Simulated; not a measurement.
Program: an electronic-structure code.

The input (input.yaml):

```yaml
accuracy: low
crystal:
  lattice:
    - [8.173302, 0.0, 0.0]
    - [0.0, 8.173302, 0.0]
    - [0.0, 0.0, 8.173302]
  atoms:
    - { symbol: C, position: [0.48696156, 0.31175633, 0.01120889] }
    - { symbol: F, position: [0.58190755, 0.32787533, 0.13887092] }
    - { symbol: F, position: [0.32937403, 0.35520187, 0.04266643] }
    - { symbol: F, position: [0.53089118, 0.40800804, -0.11690442] }
    - { symbol: F, position: [0.49657861, 0.15705646, -0.03531301] }
    - { symbol: C, position: [0.37765501, 0.19902347, 0.52987958] }
    - { symbol: F, position: [0.31997137, 0.12771803, 0.39420989] }
    - { symbol: F, position: [0.26641217, 0.20577721, 0.65009555] }
    - { symbol: F, position: [0.5041307, 0.11233311, 0.59429713] }
    - { symbol: F, position: [0.42119347, 0.35026882, 0.50875854] }
    - { symbol: C, position: [0.96608621, 0.97452225, 0.00403847] }
    - { symbol: F, position: [1.10108312, 0.94431023, -0.08273293] }
    - { symbol: F, position: [0.89110478, 0.83391419, 0.0429671] }
    - { symbol: F, position: [1.00994517, 1.05438606, 0.14123291] }
    - { symbol: F, position: [0.86078884, 1.06337806, -0.08248802] }
    - { symbol: C, position: [0.06043701, 0.79763491, 0.54287108] }
    - { symbol: F, position: [0.10836521, 0.95585781, 0.54120135] }
    - { symbol: F, position: [0.17386467, 0.71652524, 0.62870858] }
    - { symbol: F, position: [-0.08891774, 0.77888599, 0.60278351] }
    - { symbol: F, position: [0.07306116, 0.74034076, 0.38374643] }
    - { symbol: C, position: [0.86506123, 0.35942409, 0.52521171] }
    - { symbol: F, position: [0.86229046, 0.38314877, 0.69130629] }
    - { symbol: F, position: [0.84071793, 0.20039515, 0.49396863] }
    - { symbol: F, position: [0.75512141, 0.45415861, 0.45618852] }
    - { symbol: F, position: [1.01916069, 0.41483403, 0.47219739] }
    - { symbol: C, position: [0.50643052, 0.78935681, 0.17025097] }
    - { symbol: F, position: [0.58454414, 0.91425819, 0.23748815] }
    - { symbol: F, position: [0.59179029, 0.74303808, 0.04138949] }
    - { symbol: F, position: [0.51977648, 0.6617629, 0.27980214] }
    - { symbol: F, position: [0.35615648, 0.81448774, 0.12411458] }
basis:
  ecutwfc: 420.0
kpoints:
  mp_grid: { grid: [1, 1, 1] }
hamiltonian:
  xc: pbe
  dispersion: d3bj
scf:
  occupations: { method: fermi_dirac, width: 0.02 }
  lower_state_search: "off"
  max_iter: 50
md:
  timestep: 1
  n_steps: 25
  ensemble: nve
  temperature: 250.0
  initial_velocities: maxwell_boltzmann
  seed: 953747
  temperature_schedule: [{ n_steps: 10, end_temperature: 100.0 }]
```

Launched with:

```bash
$ dft run input.yaml --threads 1 --pin off --max-ram 3072MiB --backend cpu --events-out ev --progress --plain --runs-dir out
```

Problem. What does the program answer?

Solution. The input was rejected before any iteration.

```
Error: invalid value for `md.temperature_schedule`: only applies to ensemble: nvt_langevin, nvt_nose_hoover or npt_langevin, whose set-point it moves — drop it or switch ensemble
```

The PBE-D3(BJ) dynamics run behind this (30 atoms in its input) lasted 0.06 s of wall time on one thread of AMD EPYC 9R14 (Zen 4), with a peak memory of 0.12 GiB. The host was shared, so the time is rough. The program was a development build.
